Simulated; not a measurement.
The numbers below are computed, except where a source is named.
Excited configurations of U III: one electron is placed in a higher orbital outside [Rn] 5f3. The ground configuration is [Rn] 5f4. Level of theory: scalar-relativistic Kohn-Sham, PBE, spin-polarised, spherical densities, finite nucleus; open shells are filled with parallel spins first (spin-orbit coupling, left out, can overturn this in heavy ions); Fermi nuclear charge, rms radius 5.8571 fm (a radial shooting solver on a logarithmic mesh with Libxc functionals). Excitation = E - E(ground); binding = E(ion) - E, where the ion is the core of charge +3; n* = 3/sqrt(2 binding) in atomic units, and the quantum defect is n - n*.

outer orbital  excitation (eV)  binding (eV)     n*  quantum defect
6d                       1.575        18.597  2.566           3.434
6f                      12.295         7.877  3.943           2.057
7s                       1.104        19.069  2.534           4.466
7p                       6.166        14.007  2.957           4.043
7d                      11.024         9.148  3.659           3.341
7f                      14.901         5.272  4.819           2.181

The Delta-SCF ionisation energy is 20.172 eV (NIST Atomic Spectra Database: 19.8 eV, measured). Self-interaction in the functional shifts the binding energies and quantum defects, so they are the method's values and not measured ones. Open shells are spherical and high-spin; term and fine-structure splittings are not resolved. Spin-orbit splitting is averaged out at the scalar-relativistic level.

Timing: 8 timed runs behind this took 0.34 to 0.79 s of wall time each (median 0.35 s), on one thread (processor not recorded).
